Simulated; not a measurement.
The structure below was handed to an optimiser as a first guess. Al(OH)3, start shape: trigonal pyramidal; pre-relaxed with PBE/def2-TZVP. The geometry shown is the pre-relaxed one.

```xyz
7

Al    -0.1782     0.0000    -0.0748
O      1.5295     0.0001    -0.0511
H      2.1151    -0.0001     0.7135
O     -1.0976     1.4373    -0.1419
H     -0.6357     2.2868    -0.1519
O     -1.0976    -1.4373    -0.1419
H     -0.6356    -2.2868    -0.1519
```
Charge 0, spin multiplicity 1.

The numbers are results of frozen-core MP2/def2-TZVP, restricted as run, not measurements.

After 7 energy evaluations the energy has fallen by 0.92 kJ/mol and the intended bonds are there, in a shape that is trigonal planar. The end point (Cs): first-order saddle, 321i cm⁻¹. The lowest imaginary mode moves mainly H3. The symmetry of the start probably held the run here.
Followed downhill from there, the structure relaxes by a further 8.56 kJ/mol and now the bonds are those of the previous point, in a shape that is trigonal planar (now against before: sorted bond angles differing by up to 8°; H–O–Al–O torsions 0/180° against 1/92/177°). The end point (Cs): minimum.

Final geometry:
```xyz
7

Al    -0.1753     0.0487    -0.0354
O      1.4883     0.2163     0.2833
H      2.0939    -0.5151     0.4151
O     -1.1073     1.4496    -0.2411
H     -0.7052     2.3190    -0.1775
O     -1.0049    -1.4257    -0.1692
H     -0.5898    -2.2845    -0.0755
```

Another start of this set ends 7.00 kJ/mol lower at this level (trigonal planar; that end against this one: another conformation or arrangement; C3h). Bonds are judged by distance (1.2 times the sum of covalent radii, 1.32 for bridging hydrogen, 1.5 where pieces are held stiffly; atoms across a flat four-ring of two O, N, S or halogen bridges, and doubly bridged s-block atoms, are not joined).
